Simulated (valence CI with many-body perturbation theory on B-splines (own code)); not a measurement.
## Db32+: key properties

Calculated by configuration interaction combined with many-body perturbation theory (CI+MBPT): five valence electrons over a frozen Dirac-Fock core [Xe] 4f14, a basis of 7 s, 7 p, 8 d, 6 f, 4 g, 1 h functions for each j, with the one-electron correlation potential Σ1, the two-electron term Σ2, the three-electron term Σ3, Breit, model QED; selected CI, second order for the rest, scaled by the run's own slope (own B-spline code, finite nucleus).

The last digits are not significant, and no measured levels were compared; by estimate large intervals hold to a few tenths of a per cent, small ones and those within an open d or f shell to about a per cent. Excitations out of the core, of the other parity, are not computed and may begin above about 111 eV (a cautious bound); beyond it only levels of the ground parity were kept, without lifetimes.

Levels are named by their leading jj configuration (3d3/2^4 stands for four electrons in 3d with j = 3/2), which in mixed levels can hold well under half, so a name can repeat and another be missing.

Rates and lifetimes use the calculated energies. Strong lines usually hold to 10 to 20 %, long lifetimes can be off by a factor of two.

Problem. What is the ground level?

Solution. (5d3/2^4 5d5/2) J=5/2, composition 26 % 5d5 2D + 24 % 5d5 4P + 19 % 5d5 2F, g = 1.261.

Problem. How well does LS coupling describe the low levels?

Solution. Among the lowest 20 levels the leading LS term, summed over configurations, holds 49 % on average. For single configurations the figures are 49 % in LS and 98 % in jj coupling. Terms mix most in the J = 5/2 level at 0 cm⁻¹, where the leading one holds 26 %.

Problem. What is the ionisation energy?

Solution. 1023.5 eV; NIST lists 1022 ± 4 eV (theoretical).

Run time: the run behind this took 11 min of wall time on one thread of Intel Xeon at 2.3 GHz. The host was shared with other jobs, which can slow a run.
